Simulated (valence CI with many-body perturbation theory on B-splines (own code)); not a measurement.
**Questions on Fr45+**

Method: configuration interaction combined with many-body perturbation theory (CI+MBPT): six valence electrons over a frozen Dirac-Fock core [Kr], a basis of 7 s, 7 p, 8 d, 6 f, 4 g, 1 h functions for each j, with the one-electron correlation potential Σ1 (screened to all orders), the two-electron term Σ2, the three-electron term Σ3, Breit, model QED; selected single and double excitations, second order for the rest, scaled by the run's own slope (own B-spline code, finite nucleus).

No measured spectrum was set against this ion. As an estimate, large intervals hold to a few tenths of a per cent, small ones and those within an open d or f shell to about a per cent. Among the levels kept, up to 690 cm⁻¹ of a level comes from second order outside the variational space, and about a tenth of that is noise between levels of different J, which matters for small intervals. The list stops below the first excitations out of the core. Only levels of the ground parity were solved; by the run's estimate the other parity begins above the list, which can be wrong where configurations are misplaced.

Levels are named by their leading jj configuration (3d3/2^4 stands for four electrons in 3d with j = 3/2), which in mixed levels can hold well under half, so a name can repeat and another be missing.

Rates and lifetimes use the calculated energies. Strong lines usually hold to 10 to 20 %, long lifetimes can be off by a factor of two.

Problem. What is the ground level?

Solution. (4d3/2^4 4d5/2^2) J=4, composition 41 % 4d6 3F + 28 % 4d6 5D + 15 % 4d6 1G, g = 1.233.

Problem. How well does LS coupling describe the low levels?

Solution. Among the lowest 20 levels the leading LS term, summed over configurations, holds 51 % on average. For single configurations the figures are 51 % in LS and 98 % in jj coupling. Terms mix most in the J = 2 level at 433110 cm⁻¹, where the leading one holds 29 %.

Problem. Name the longest-lived excited levels whose lifetime is computed, and their main decay.

Solution. (4d3/2^4 4d5/2^2) J=2 at 28774 cm⁻¹ lives 158 s, mostly by E2 to (4d3/2^4 4d5/2^2) J=4; (4d3/2^4 4d5/2^2) J=0 at 101350 cm⁻¹ lives 415 ms, mostly by E2 to (4d3/2^4 4d5/2^2) J=2; (4d3/2^3 4d5/2^3) J=6 at 349130 cm⁻¹ lives 21.4 ms, mostly by E2 to (4d3/2^4 4d5/2^2) J=4.

Problem. What is the ionisation energy?

Solution. 2385.6 eV; NIST lists 2384 ± 4 eV (theoretical).

Cost: the calculation behind this took 19 min of wall time on one thread of Intel Xeon at 2.3 GHz. The host was shared with other jobs.
